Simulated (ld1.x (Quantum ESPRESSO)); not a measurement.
## Pseudopotential generation for einsteinium: PAW, LDA (PZ), fully relativistic.

The input file (ld1.x (Quantum ESPRESSO) 7.5):

```
&input
   title='Es', zed=99., rel=2, dft='PZ', iswitch=3,
   config='[Rn] 5f11 6d0 7s2 7p0', rel_dist='average',
   nld=7, rlderiv=3.75, eminld=-6.0, emaxld=5.0, deld=0.02
 /
 &inputp
   pseudotype=3, lpaw=.true., tm=.true., lloc=-2, rcloc=2.35,
   nlcc=.true., new_core_ps=.true., rcore=0.95,
   which_augfun='PSQ', rmatch_augfun_nc=.true.,
   file_pseudopw='Es.UPF', file_wfcaegen='ae.wfc', file_wfcncgen='nc.wfc', file_beta='beta', file_chi='chi', file_wfcusgen='us.wfc'
 /
8
6S  1  0   2.00   0.00  1.65  2.05  0.0
7S  2  0   2.00   0.00  1.65  2.05  0.0
6P  2  1   6.00   0.00  2.90  3.45  0.0
7P  3  1   0.00   0.00  2.90  3.45  0.0
6D  3  2   0.00   0.00  3.20  3.40  0.0
6D  3  2   0.00   0.35  3.20  3.40  0.0
5F  4  3  11.00   0.00  1.45  1.55  0.0
5F  4  3   0.00   0.25  1.45  1.55  0.0
 &test
   configts(1)='5f11 6s2 6p6 6d0 7s2 7p0'
 /
```

Command:

```bash
ld1.x < Es.in > Es.out
```

Output (shortened: banner, matrices, multipoles, cross overlaps and the repeated all-electron block are left out):

```
Program LD1 v.7.5
 classical turning point too close to mesh           7           0          -1
 classical turning point too close to mesh           7           1           1
 classical turning point too close to mesh           7           1          -2
     --------------------------- All-electron run ----------------------------

     Es
     dirac relativistic calculation

     atomic number is 99.00
     dft =PZ   lsd =0 sic =0 latt =0  beta=0.20 tr2=1.0E-14
     Exchange-correlation= PZ
                           (   1   1   0   0   0   0   0)
     mesh =1297 r(mesh) =  99.97100 a.u. xmin = -7.00 dx = 0.01250
     1 Ry =  13.60569312 eV, c = 137.03599908

     n l j   nl                  e(Ry)          e(Ha)          e(eV)
     Spin orbit split results
     1 0 0.5 1S 1( 2.00)    -10206.8672     -5103.4336   -138871.5030
     2 0 0.5 2S 1( 2.00)     -1961.3458      -980.6729    -26685.4697
     2 1 0.5 2P 1( 2.00)     -1895.0135      -947.5068    -25782.9727
     2 1 1.5 2P 1( 4.00)     -1486.9559      -743.4780    -20231.0659
     3 0 0.5 3S 1( 2.00)      -506.2662      -253.1331     -6888.1023
     3 1 0.5 3P 1( 2.00)      -476.2439      -238.1219     -6479.6280
     3 1 1.5 3P 1( 4.00)      -380.4115      -190.2057     -5175.7615
     4 0 0.5 4S 1( 2.00)      -134.1842       -67.0921     -1825.6688
     4 1 0.5 4P 1( 2.00)      -120.4095       -60.2047     -1638.2543
     4 1 1.5 4P 1( 4.00)       -94.4941       -47.2470     -1285.6572
     3 2 1.5 3D 1( 4.00)      -334.5151      -167.2576     -4551.3101
     3 2 2.5 3D 1( 6.00)      -315.9797      -157.9899     -4299.1232
     5 0 0.5 5S 1( 2.00)       -30.6953       -15.3477      -417.6309
     5 1 0.5 5P 1( 2.00)       -25.0570       -12.5285      -340.9175
     5 1 1.5 5P 1( 4.00)       -18.3629        -9.1815      -249.8400
     4 2 1.5 4D 1( 4.00)       -73.0990       -36.5495      -994.5623
     4 2 2.5 4D 1( 6.00)       -68.4806       -34.2403      -931.7256
     6 0 0.5 6S 1( 2.00)        -4.2699        -2.1350       -58.0951
     5 2 1.5 5D 1( 4.00)       -10.2107        -5.1054      -138.9239
     5 2 2.5 5D 1( 6.00)        -9.2208        -4.6104      -125.4555
     4 3 2.5 4F 1( 6.00)       -40.2592       -20.1296      -547.7547
     4 3 3.5 4F 1( 8.00)       -38.9845       -19.4922      -530.4106
     6 1 0.5 6P 1( 2.00)        -2.6107        -1.3054       -35.5206
     6 1 1.5 6P 1( 4.00)        -1.5939        -0.7969       -21.6860
     5 3 2.5 5F 1( 4.71)        -0.4092        -0.2046        -5.5677
     5 3 3.5 5F 1( 6.29)        -0.2780        -0.1390        -3.7829
     6 2 1.5 6D 1( 0.00)        -0.0812        -0.0406        -1.1046
     6 2 2.5 6D 1( 0.00)        -0.0510        -0.0255        -0.6937
     7 0 0.5 7S 1( 2.00)        -0.3115        -0.1557        -4.2375
     7 1 0.5 7P 1( 0.00)        -0.1034        -0.0517        -1.4071
     7 1 1.5 7P 1( 0.00)        -0.0573        -0.0286        -0.7795
     Averaged results
     1 0     1S 1( 2.00)    -10206.8672     -5103.4336   -138871.5030
     2 0     2S 1( 2.00)     -1961.3458      -980.6729    -26685.4697
     2 1     2P 1( 6.00)     -1622.9751      -811.4876    -22081.7015
     3 0     3S 1( 2.00)      -506.2662      -253.1331     -6888.1023
     3 1     3P 1( 6.00)      -412.3556      -206.1778     -5610.3836
     4 0     4S 1( 2.00)      -134.1842       -67.0921     -1825.6688
     4 1     4P 1( 6.00)      -103.1325       -51.5663     -1403.1896
     3 2     3D 1(10.00)      -323.3939      -161.6969     -4399.9980
     5 0     5S 1( 2.00)       -30.6953       -15.3477      -417.6309
     5 1     5P 1( 6.00)       -20.5943       -10.2971      -280.1992
     4 2     4D 1(10.00)       -70.3279       -35.1640      -956.8603
     6 0     6S 1( 2.00)        -4.2699        -2.1350       -58.0951
     5 2     5D 1(10.00)        -9.6168        -4.8084      -130.8429
     4 3     4F 1(14.00)       -39.5308       -19.7654      -537.8437
     6 1     6P 1( 6.00)        -1.9328        -0.9664       -26.2975
     5 3     5F 1(11.00)        -0.3343        -0.1671        -4.5478
     6 2     6D 1( 0.00)        -0.0631        -0.0315        -0.8581
     7 0     7S 1( 2.00)        -0.3115        -0.1557        -4.2375
     7 1     7P 1( 0.00)        -0.0727        -0.0363        -0.9887

     final scf error:  3.6E-15 reached in  31 iterations

     Etot =  -67980.864963 Ry,  -33990.432482 Ha, -924926.786926 eV

     Ekin =   87459.969861 Ry,   43729.984930 Ha, 1189953.510471 eV
     Encl = -179460.264851 Ry,  -89730.132426 Ha,-2441681.291336 eV
     Eh   =   25087.167833 Ry,   12543.583917 Ha,  341328.306862 eV
     Exc  =   -1067.737806 Ry,    -533.868903 Ha,  -14527.312922 eV

     normalization and overlap integrals

     s(1S/1S) =  1.000000  <r> =   0.0122  <r2> =    0.0002  r(max) =   0.0070
     s(2S/2S) =  1.000000  <r> =   0.0502  <r2> =    0.0031  r(max) =   0.0431
     s(2P/2P) =  1.000000  <r> =   0.0402  <r2> =    0.0021  r(max) =   0.0307
     s(2P/2P) =  1.000000  <r> =   0.0515  <r2> =    0.0032  r(max) =   0.0400
     s(3S/3S) =  1.000000  <r> =   0.1314  <r2> =    0.0199  r(max) =   0.1231
     s(3P/3P) =  1.000000  <r> =   0.1229  <r2> =    0.0178  r(max) =   0.1127
     s(3P/3P) =  1.000000  <r> =   0.1430  <r2> =    0.0238  r(max) =   0.1326
     s(4S/4S) =  1.000000  <r> =   0.2837  <r2> =    0.0911  r(max) =   0.2705
     s(4P/4P) =  1.000000  <r> =   0.2809  <r2> =    0.0900  r(max) =   0.2671
     s(4P/4P) =  1.000000  <r> =   0.3196  <r2> =    0.1160  r(max) =   0.3027
     s(3D/3D) =  1.000000  <r> =   0.1228  <r2> =    0.0177  r(max) =   0.1020
     s(3D/3D) =  1.000000  <r> =   0.1285  <r2> =    0.0193  r(max) =   0.1059
     s(5S/5S) =  1.000000  <r> =   0.5775  <r2> =    0.3732  r(max) =   0.5515
     s(5P/5P) =  1.000000  <r> =   0.5957  <r2> =    0.3989  r(max) =   0.5655
     s(5P/5P) =  1.000000  <r> =   0.6774  <r2> =    0.5155  r(max) =   0.6407
     s(4D/4D) =  1.000000  <r> =   0.3134  <r2> =    0.1132  r(max) =   0.2915
     s(4D/4D) =  1.000000  <r> =   0.3245  <r2> =    0.1211  r(max) =   0.3027
     s(6S/6S) =  1.000000  <r> =   1.2780  <r2> =    1.8284  r(max) =   1.1675
     s(5D/5D) =  1.000000  <r> =   0.7425  <r2> =    0.6266  r(max) =   0.6821
     s(5D/5D) =  1.000000  <r> =   0.7707  <r2> =    0.6751  r(max) =   0.6993
     s(4F/4F) =  1.000000  <r> =   0.3077  <r2> =    0.1101  r(max) =   0.2509
     s(4F/4F) =  1.000000  <r> =   0.3130  <r2> =    0.1138  r(max) =   0.2573
     s(6P/6P) =  1.000000  <r> =   1.4302  <r2> =    2.3087  r(max) =   1.2584
     s(6P/6P) =  1.000000  <r> =   1.7220  <r2> =    3.3633  r(max) =   1.4805
     s(5F/5F) =  1.000000  <r> =   1.1413  <r2> =    1.6383  r(max) =   0.8436
     s(5F/5F) =  1.000000  <r> =   1.1947  <r2> =    1.8269  r(max) =   0.8542
     s(6D/6D) =  1.000000  <r> =   3.5768  <r2> =   16.2870  r(max) =   2.2930
     s(6D/6D) =  1.000000  <r> =   4.0878  <r2> =   21.5087  r(max) =   2.5342
     s(7S/7S) =  1.000000  <r> =   3.8381  <r2> =   16.7794  r(max) =   3.2136
     s(7P/7P) =  1.000000  <r> =   5.2900  <r2> =   32.4121  r(max) =   4.2840
     s(7P/7P) =  1.000000  <r> =   6.4961  <r2> =   48.9986  r(max) =   5.2325

     ------------------------ End of All-electron run ------------------------

     --------------------- Generating PAW atomic setup --------------------

      Generating local potential from pseudized AE potential:
      Matching radius rcloc =   2.3500
      Enforcing V''(0)=0 (lloc=-2)

      Local pseudo, rcloc= 2.351 Estimated cut-off energy=     5.90 Ry

      Computing core charge for nlcc:

       r > 0.96 : true rho core
      Core charge pseudized with two Bessel functions
      Integrated core pseudo-charge :  28.96

     Fully relativistic calculation: |psi|^2

     Wfc 6S LC norm =  0.99960911 SC norm =  0.00039089 missing  0.00000000
     Speed at rcutus      0.567 a.u.,  v/c =  0.004140,  (v/c)^2 = -0.00001714

     Wfc 7S LC norm =  0.99996255 SC norm =  0.00003610 missing  0.00000135
     Speed at rcutus      0.460 a.u.,  v/c =  0.003353,  (v/c)^2 =  0.00001124

     Wfc 6P LC norm =  0.99969061 SC norm =  0.00030938 missing  0.00000000
     Speed at rcutus      0.110 a.u.,  v/c =  0.000804,  (v/c)^2 = -0.00000065

     Wfc 6P LC norm =  0.99978911 SC norm =  0.00021083 missing  0.00000006
     Speed at rcutus      0.175 a.u.,  v/c =  0.001276,  (v/c)^2 = -0.00000163

     Wfc 7P LC norm =  0.99998210 SC norm =  0.00001776 missing  0.00000014
     Speed at rcutus      0.314 a.u.,  v/c =  0.002292,  (v/c)^2 =  0.00000525

     Wfc 7P LC norm =  0.99998801 SC norm =  0.00001021 missing  0.00000177
     Speed at rcutus      0.228 a.u.,  v/c =  0.001662,  (v/c)^2 =  0.00000276

     Wfc 6D LC norm =  0.99994958 SC norm =  0.00005036 missing  0.00000006
     Speed at rcutus      0.345 a.u.,  v/c =  0.002520,  (v/c)^2 =  0.00000635

     Wfc 6D LC norm =  0.99996169 SC norm =  0.00003561 missing  0.00000270
     Speed at rcutus      0.350 a.u.,  v/c =  0.002557,  (v/c)^2 =  0.00000654

     Wfc 5F LC norm =  0.99951028 SC norm =  0.00048971 missing  0.00000000
     Speed at rcutus      1.242 a.u.,  v/c =  0.009065,  (v/c)^2 =  0.00008218

     Wfc 5F LC norm =  0.99954049 SC norm =  0.00045942 missing  0.00000009
     Speed at rcutus      1.295 a.u.,  v/c =  0.009452,  (v/c)^2 =  0.00008934
      Wfc-us  6S rcutus= 2.075  Estimated cut-off energy=    12.97 Ry
      Wfc-us  7S rcutus= 2.075  Estimated cut-off energy=    25.97 Ry
      Wfc-us  6P rcutus= 3.421  Estimated cut-off energy=     7.88 Ry
      Wfc-us  6P rcutus= 3.421  Estimated cut-off energy=     7.58 Ry
      Wfc-us  7P rcutus= 3.421  Estimated cut-off energy=     6.11 Ry
      Wfc-us  7P rcutus= 3.421  Estimated cut-off energy=    14.20 Ry
      Wfc-us  6D rcutus= 3.421  Estimated cut-off energy=     9.72 Ry
      Wfc-us  6D rcutus= 3.421  Estimated cut-off energy=     9.63 Ry
      Wfc-us  6D rcutus= 3.421  Estimated cut-off energy=    12.80 Ry
      Wfc-us  6D rcutus= 3.421  Estimated cut-off energy=    11.69 Ry
      Wfc-us  5F rcutus= 1.537  Estimated cut-off energy=    67.43 Ry
      Wfc-us  5F rcutus= 1.537  Estimated cut-off energy=    67.23 Ry
      Wfc-us  5F rcutus= 1.537  Estimated cut-off energy=    73.67 Ry
      Wfc-us  5F rcutus= 1.537  Estimated cut-off energy=    71.38 Ry

     Required augmentation: PSQ   radius:    3.450000

     Q pseudized with Bessel functions
     Expected ecutrho=     287.3744 due to l1=  3   l2=  3

     Estimated PAW energy =-1312.722649 Ryd

     ------------------- End of pseudopotential generation -------------------

 classical turning point too close to mesh           7           0          -1
 classical turning point too close to mesh           7           1           1
 classical turning point too close to mesh           7           1          -2
     Computing logarithmic derivative in   3.75711

       Warning: n=3, l=1 expected 1 nodes, found 0
       Setting wfc to zero for this iteration
       (This warning will only be printed once per wavefunction)

       Zero norm: self consistency problem; state:  9 (l=  1, j=0.5)
     Computing logarithmic derivative in   3.75711
     Computing the partial wave expansion
     R is outside the sphere for l=    0 j= 0.50
     R is outside the sphere for l=    0 j= 0.50
     R is outside the sphere for l=    1 j= 0.50
     R is outside the sphere for l=    1 j= 0.50
     R is outside the sphere for l=    1 j= 1.50
     R is outside the sphere for l=    1 j= 1.50
     R is outside the sphere for l=    2 j= 1.50
     R is outside the sphere for l=    2 j= 1.50
     R is outside the sphere for l=    2 j= 2.50
     R is outside the sphere for l=    2 j= 2.50
     R is outside the sphere for l=    3 j= 2.50
     R is outside the sphere for l=    3 j= 2.50
     R is outside the sphere for l=    3 j= 3.50
     R is outside the sphere for l=    3 j= 3.50

     ---------------------- Testing the pseudopotential ----------------------

     Es
     dirac relativistic calculation

     atomic number is 99.00   valence charge is 21.00
     dft = SLA  PZ   NOGX NOGC   lsd =0 sic =0 latt =0  beta=0.20 tr2=1.0E-14
     mesh =1297 r(mesh) =  99.97100 xmin = -7.00 dx = 0.01250

     n l  j  nl             e AE (Ry)       e PS (Ry)    De AE-PS (Ry)
     4 3 2.5 5F   1( 4.71)       -0.40922       -0.40922        0.00000
     4 3 3.5 5F   1( 6.29)       -0.27804       -0.27804        0.00000
     1 0 0.5 6S   1( 2.00)       -4.26991       -4.26991        0.00000
     2 1 0.5 6P   1( 2.00)       -2.61072       -2.61072        0.00000
     2 1 1.5 6P   1( 4.00)       -1.59389       -1.59389        0.00000
     3 2 1.5 6D   1( 0.00)       -0.08119       -0.08119        0.00000
     3 2 2.5 6D   1( 0.00)       -0.05099       -0.05099        0.00000
     2 0 0.5 7S   1( 2.00)       -0.31145       -0.31145        0.00000
     3 1 0.5 7P   1( 0.00)       -0.10342       -0.10342        0.00000
     3 1 1.5 7P   1( 0.00)       -0.05729       -0.05729        0.00000

     eps = 5.4E-15  iter =  4

     Etot =  -67980.864963 Ry,  -33990.432482 Ha, -924926.786926 eV
     Etotps = -1312.722648 Ry,    -656.361324 Ha,  -17860.501510 eV

     Ekin =     594.014610 Ry,     297.007305 Ha,    8081.980488 eV
     Encl =   -1110.628861 Ry,    -555.314431 Ha,  -15110.875458 eV
     Ehrt =     271.629405 Ry,     135.814703 Ha,    3695.706334 eV
     Ecxc =   -1067.737802 Ry,    -533.868901 Ha,  -14527.312874 eV
     (Ecc =     -96.704951 Ry,     -48.352475 Ha,   -1315.737886 eV)

     ---------------------- End of pseudopotential test ----------------------
```

Generation and configuration tests took about 4.5 s on one core of a shared server CPU.
